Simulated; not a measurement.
Question: Species: U III. Configuration: [Rn] 5f4 (the NIST ground configuration). Method: scalar-relativistic Kohn-Sham, PBE, spin-unpolarised, spherical densities, point nucleus; computed with a radial shooting solver on a logarithmic mesh with Libxc functionals. Some entries of the table are withheld. Estimate them.

orbital  occ.  eigenvalue (eV)  <r> (bohr)
1s          2        -116120.1     0.01363
2s          2        -21718.45     0.05726
2p          6        -18031.46     0.05340
3s          2              (1)      0.1478
3p          6        -4466.904      0.1521
3d         10        -3582.898      0.1383
4s          2        -1405.463      0.3201
4p          6        -1071.529      0.3449
4d         10        -736.4942      0.3580
4f         14              (2)      0.3546
5s          2        -318.9167      0.6671
5p          6        -215.9321      0.7520
5d         10        -107.9124      0.8859
6s          2         -58.1148       1.485
6p          6         -34.0684       1.837
5f          4         -13.3693       1.541

Answer: 
(1) 3s eigenvalue (eV): -5489.820
(2) 4f eigenvalue (eV): -381.3459

Time and hardware: the calculation behind this took 0.27 s on one thread (processor not recorded).
